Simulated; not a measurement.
Results of a calculation; reference values are marked as such.
Ionisation of the curium ion Cm+, [Rn] 5f7 7s2, to [Rn] 5f8 as the strength of local exchange is varied. Level of theory: Dirac Kohn-Sham, Slater X-alpha exchange (alpha = 2/3 is LDA exchange), no correlation, spin-unpolarised, spherical densities, point nucleus; open shells fill j = l - 1/2 first (a radial shooting solver on a logarithmic mesh with Libxc functionals).

| alpha | E(Cm+) (hartree) | exchange (hartree) | IE (eV) | -e of the level emptied (eV) | <r> of it (bohr) |
|---|---|---|---|---|---|
| 0.557 | -31259.7227 | -410.3090 | 11.582 | 9.044 (7s1/2) | 3.594 |
| 0.585 | -31280.3557 | -431.2295 | 11.397 | 9.220 (7s1/2) | 3.573 |
| 0.601 | -31292.1523 | -443.1966 | 11.287 | 9.322 (7s1/2) | 3.561 |
| 0.667 | -31340.8620 | -492.6578 | 10.809 | 9.748 (7s1/2) | 3.512 |
| 0.819 | -31453.3390 | -607.1594 | 9.558 | 10.765 (7s1/2) | 3.404 |
| 0.844 | -31471.8782 | -626.0708 | 9.333 | 10.937 (7s1/2) | 3.387 |
| 0.873 | -31493.3976 | -648.0359 | 9.065 | 11.138 (7s1/2) | 3.368 |
| 0.923 | -31530.5354 | -685.9769 | 8.588 | 11.489 (7s1/2) | 3.335 |

NIST Atomic Spectra Database: 12.4 +/- 0.4 eV (semi-empirical). The central value is not met in this range of alpha. Spin polarisation and multiplet splitting are left out, so open shells lie too high by an amount that depends on their filling.

Beside tabulated values, note that spin-unpolarised runs miss the spin-polarisation part of the exchange energy of open shells.

Time and hardware: 16 timed runs behind this needed 0.23 to 0.25 s of wall time each (median 0.23 s), on one thread (processor not recorded).
